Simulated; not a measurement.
Consider the substitution at a C–Zn bond: `C[CH2][Zn][CH2]C` + NH₃ → `CCN` + `C[CH2][ZnH]`.

Isolated molecules relaxed with PBE0-D4/def2-TZVP; ΔE leaves out vibrations. CCSD(T)/CBS is the MP2 limit (def2-TZVPP, def2-QZVPP) plus CCSD(T) − MP2 in def2-TZVPP, frozen cores. This one scheme is used for every species. Functionals use def2-TZVPP. Scalar relativity is left out up to krypton. One conformer a species, not always the lowest.

```json
{"species": "`C[CH2][Zn][CH2]C`", "revPBE-D4 energy (Eh)": "-1937.74439"}
{"species": "NH₃", "revPBE-D4 energy (Eh)": "-56.56949"}
{"species": "`CCN`", "revPBE-D4 energy (Eh)": "-135.20189"}
{"species": "`C[CH2][ZnH]`", "revPBE-D4 energy (Eh)": "-1859.09700"}
```

**Question.** Work out ΔE.

**Answer.** ΔE = (-135.20189) + (-1859.09700) − (-1937.74439) − (-56.56949) = 0.01499 Eh = +0.41 eV. CCSD(T)/CBS gives +0.50 eV.

Largest T1 diagnostic among the species: 0.013.

From BLYP to BHLYP (50 % exact exchange), in def2-TZVPP and without D4, ΔE moves by −0.09 eV. At CCSD(T), def2-SVP lies −0.15 eV from the extrapolated value and def2-TZVPP −0.05 eV.

Wall-clock times of runs on species here: PBE0-D4/def2-TZVP vibrational analysis (4 runs), 7.5 s to 2 min each. They ran on 2 to 4 threads of AMD EPYC 7R13 or Arm Neoverse V2 (where recorded), plus one NVIDIA H100 GPU for one of the runs. Some shared hosts and GPUs; development build.
